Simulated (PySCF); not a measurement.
Isomers of C4H11ClSi2 and their computed core-level spectra.

Level of theory: delta-SCF UKS SCAN, pcX-2 on the ionised atom, pcseg-1 elsewhere, spin-free X2C (PySCF 2.14.0). Geometries: PBE0-D3(BJ)/def2-SVP; isolated species, one conformer each.

Line lists (1s up to Mg, 2p3/2 beyond; areas count atoms within a level, one atom standing for each set equivalent by bonding):
1. C 1s: 289.37 (area 2), 290.21 (area 1), 291.56 (area 1) eV; Si 2p3/2: 106.27 (area 1), 106.37 (area 1) eV; Cl 2p3/2: 205.73 eV
2. C 1s: 290.00 (area 1), 290.39 (area 1), 290.62 (area 1), 291.58 (area 1) eV; Si 2p3/2: 106.27 (area 1), 106.41 (area 1) eV; Cl 2p3/2: 205.78 eV
3. C 1s: 290.11 (area 1), 290.31 (area 1), 290.31 (area 1), 290.82 (area 1) eV; Si 2p3/2: 106.71 (area 1), 107.22 (area 1) eV; Cl 2p3/2: 205.47 eV

Structures:
A. `C=C(C)[Si@H](Cl)C[SiH3]`
B. `C=CC[SiH2][SiH2]CCl`
C. `C[Si@H]1C[Si@@H](CCl)C1`

**Question.** Which list belongs to which compound?

**Answer.** 
- 1 = C: no other candidate has these counts of sites. C 1s: 289.37 sp3 carbon bound to silicon (×2), 290.21 Si-methyl carbon, 291.56 sp3 C–Cl carbon; Si 2p3/2: 106.27 SiH silicon, 106.37 SiH silicon; Cl 2p3/2: 205.73 alkyl chlorine.
- 2 = B: another candidate has the same counts of sites, so positions decide. C 1s: 290.00 terminal =CH2 carbon, 290.39 sp3 carbon bound to silicon, 290.62 alkene CH carbon, 291.58 sp3 C–Cl carbon; Si 2p3/2: 106.27 SiH2 silicon, 106.41 SiH2 silicon; Cl 2p3/2: 205.78 alkyl chlorine.
- 3 = A: another candidate has the same counts of sites, so positions decide. C 1s: 290.11 sp3 carbon bound to silicon, 290.31 terminal =CH2 carbon, 290.31 fully substituted alkene carbon, 290.82 allylic carbon; Si 2p3/2: 106.71 SiH3 silicon, 107.22 chlorine-bound silicon; Cl 2p3/2: 205.47 silicon-bound chlorine.

2p3/2 and 2p1/2 are the ΔSCF energy of one spin-free 2p hole plus the eigenvalues of a spin–orbit and ligand-field matrix of the shell.

Time and hardware: 3 timed runs behind this (inputs of 18 atoms) needed 95 s to 2.2 min of wall time each, on one thread of Arm Neoverse V1 or Arm Neoverse V2. The hosts were shared with other jobs, which can slow a run.
